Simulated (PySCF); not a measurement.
Several orderings of computed values.

Species are written as SMILES; each is one conformer at its optimised geometry, gas phase, non-relativistic unless stated. Electronic properties by PySCF.

Dipoles, sizes and rotational constants follow the conformer. The torsions of the flexible species, by atom-mapped SMILES:
- `[CH2:1]=[CH:2][C:3]1=[CH:4][CH2:5]1`: C1–C2–C3–C4 180°
- `[CH2:1]=[CH:2][CH:3]1[CH:4]=[CH:5]1`: C1–C2–C3–C4 -150°
- `[BH3-:1][N+:2]#[C:3][CH2:4][B:5]([OH:6])[OH:7]`: C3–C4–B5–O6 75°, H–O6–B5–C4 -177°, H–O7–B5–C4 179°

The conformers of `[GeH3][SiH2]C1CCCC1` and `FC1(F)COCOC1` aren't listed.

(1) Rank by lowest singlet excitation, highest first (TDDFT PBE0/def2-SVPD at PBE0-D3(BJ)/def2-SVP geometries).
A. `CC=C1C=C1`
B. `C=CC1=CC1`
C. `C=C=C=CC`
D. `[GeH3][SiH2]C1CCCC1`

(2) Rank by vertical ionisation energy, lowest first (ΔSCF PBE0/def2-SVPD at PBE0-D3(BJ)/def2-SVP geometries).
A. `C=CC1=CC1`
B. `FC1(F)COCOC1`
C. `[GeH3][SiH2]C1CCCC1`
D. `C=CC1C=C1`

(3) By how much do the two ends of that ranking differ?

(4) Rank by dipole moment, highest first (PBE0/def2-SVPD at PBE0-D3(BJ)/def2-SVP geometries).
A. `[BH3-][N+]#CCB(O)O`
B. `CC=C1C=C1`
C. `C=C=C=CC`
D. `C=CC1C=C1`

(5) Rank by electronic spatial extent ⟨r²⟩ about the centre of nuclear charge, highest first (PBE0/def2-SVPD at PBE0-D3(BJ)/def2-SVP geometries).
A. `C=CC1C=C1`
B. `CC=C1C=C1`
C. `CC=C=C=C`
D. `OB(CC#[N+][BH3-])O`

(6) By how much do the two ends of that ranking differ?

(7) Rank by static isotropic polarisability, lowest first (PBE0/def2-SVPD at PBE0-D3(BJ)/def2-SVP geometries).
A. `C1CCC(C1)[SiH2][GeH3]`
B. `C1=C(C=C)C1`
C. `C(CB(O)O)#[N+][BH3-]`
D. `FC1(F)COCOC1`
E. `C=CC1C=C1`
F. `C=C=C=CC`

(8) By how much do the two ends of that ranking differ?

(9) Rank by lowest triplet excitation (Tamm–Dancoff), lowest first (TDA PBE0/def2-SVPD at PBE0-D3(BJ)/def2-SVP geometries).
A. `C=C1C=C1C`
B. `C=CC1=CC1`
C. `[GeH3][SiH2]C1CCCC1`
D. `C=C=C=CC`
E. `CC=C1C=C1`
F. `C=CC1C=C1`

(10) Give the two extremes of that set in kJ/mol.

Answers

(1) D (6.98 eV), B (5.09 eV), C (4.15 eV), A (3.94 eV).

(2) A (8.60 eV), D (8.97 eV), C (9.50 eV), B (10.29 eV).

(3) By 1.69 eV, between `FC1(F)COCOC1` and `C=CC1=CC1`.

(4) A (9.09 D), B (1.84 D), D (0.94 D), C (0.77 D).

(5) D (1069 bohr²), C (595 bohr²), B (460 bohr²), A (446 bohr²).

(6) By 623 bohr², between `[BH3-][N+]#CCB(O)O` and `C=CC1C=C1`.

(7) D (55.6 au), E (59.6 au), B (62.8 au), F (74.0 au), C (75.8 au), A (121.4 au).

(8) By 65.8 au, between `[GeH3][SiH2]C1CCCC1` and `FC1(F)COCOC1`.

(9) D (2.64 eV), B (2.86 eV), E (2.98 eV), A (3.38 eV), F (4.01 eV), C (6.27 eV).

(10) `C=C=C=CC`: 255 kJ/mol; `[GeH3][SiH2]C1CCCC1`: 605 kJ/mol.

Run times: 8 timed runs behind this (TDDFT PBE0/def2-SVPD; inputs of 11 to 21 atoms) took 16 s to 13 min of wall time each (median 37 s), on one thread (processor not recorded).
